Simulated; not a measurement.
Sr+, 37 electrons, occupied as [Ar] 3d10 4s2 4p5.5 5s1 6s0.5 (fractional occupations, a model configuration). Calculated with a radial shooting solver on a logarithmic mesh with Libxc functionals: Dirac Kohn-Sham, PBE, spin-unpolarised, spherical densities, point nucleus; open shells fill j = l - 1/2 first.

Radial electron density D(r) = 4 pi r^2 rho(r):

| r (bohr) | D(r) (e/bohr) |
|---|---|
| 0.002112 | 2.269 |
| 0.002458 | 2.960 |
| 0.002885 | 3.897 |
| 0.003358 | 5.034 |
| 0.003941 | 6.549 |
| 0.004588 | 8.349 |
| 0.005384 | 10.69 |
| 0.006268 | 13.38 |
| 0.007356 | 16.76 |
| 0.008563 | 20.48 |
| 0.01005 | 24.89 |
| 0.01179 | 29.68 |
| 0.01373 | 34.37 |
| 0.01611 | 39.11 |
| 0.01876 | 43.05 |
| 0.02201 | 46.13 |
| 0.02562 | 47.66 |
| 0.03007 | 47.58 |
| 0.035 | 46.01 |
| 0.04108 | 43.40 |
| 0.04782 | 40.98 |
| 0.05612 | 39.78 |
| 0.06533 | 40.94 |
| 0.07667 | 44.85 |
| 0.08997 | 50.51 |
| 0.1047 | 55.43 |
| 0.1229 | 57.53 |
| 0.1431 | 55.00 |
| 0.1679 | 48.09 |
| 0.1955 | 40.17 |
| 0.2294 | 34.38 |
| 0.2671 | 33.64 |
| 0.3134 | 37.08 |
| 0.3648 | 40.76 |
| 0.4282 | 40.80 |
| 0.5024 | 35.22 |
| 0.5849 | 26.46 |
| 0.6864 | 17.27 |
| 0.7991 | 11.25 |
| 0.9377 | 8.338 |
| 1.092 | 7.557 |
| 1.281 | 7.033 |
| 1.491 | 5.906 |
| 1.75 | 4.166 |
| 2.038 | 2.571 |
| 2.391 | 1.408 |
| 2.784 | 0.8217 |
| 3.267 | 0.5300 |
| 3.833 | 0.3561 |
| 4.463 | 0.2241 |
| 5.237 | 0.1324 |
| 6.097 | 0.1008 |
| 7.154 | 0.1019 |
| 8.329 | 0.09446 |
| 9.774 | 0.06188 |
| 11.38 | 0.02933 |
| 13.35 | 0.009048 |
| 15.54 | 0.001928 |
| 18.24 | 0.0002298 |

D(r) has 4 maxima, at r = 0.0275, 0.122, 0.395, 7.33 bohr, and minima at 0.0566, 0.253, 6.40 bohr, inside which lie 2.08, 11.03, 36.57 electrons.

Cost: the run behind this took 0.16 s on one thread (processor not recorded).
